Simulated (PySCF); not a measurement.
A survey of $^{17}$O NMR shifts

Gas phase, rapidly exchanging positions averaged, a single conformation, non-relativistic. Geometry: GFN2-xTB; GIAO PBE0/pcSseg-1 shieldings; PySCF 2.14.0 with density-fitted response routines.

Shieldings were converted by a linear fit to measured shifts: $^{17}$O (scatter 10.7 ppm rms, 12.2 ppm with the 3 outliers that the fit left out vs liquid water, solution or neat liquid). Occasional misses reach two or three times the rms, and more in compound classes unlike the fitted ones.

**Question.** Give the $^{17}$O shifts of `CC[SiH2]O[Si@@H](N)N(C)C`, `Oc1ccccc1[SiH2][SiH2]S`, `C#C/C=C\O[SiH3]`, `CN[Si@H](N)O[SiH2]C(C)C`, `C[C@@H]1CC[C@@H](F)O1`.

**Answer.** 
| compound | environment | δ (ppm) |
| --- | --- | --- |
| CC[SiH2]O[Si@@H](N)N(C)C | oxygen bonded to 2 Si | 23.2 |
| Oc1ccccc1[SiH2][SiH2]S | phenol-type oxygen | 86.5 |
| C#C/C=C\O[SiH3] | oxygen bonded to C, Si | 57.8 |
| CN[Si@H](N)O[SiH2]C(C)C | oxygen bonded to 2 Si | 24.1 |
| C[C@@H]1CC[C@@H](F)O1 | ether oxygen | 85.9 |

Cost: 5 timed runs behind this (PBE0/pcSseg-1 NMR shielding; inputs of 12 to 25 atoms) needed 12 s to 1.8 min of wall time each (median 73 s), on one thread of Arm Neoverse N1 or Arm Neoverse V1 (where recorded). Some hosts were shared, so the times are rough.
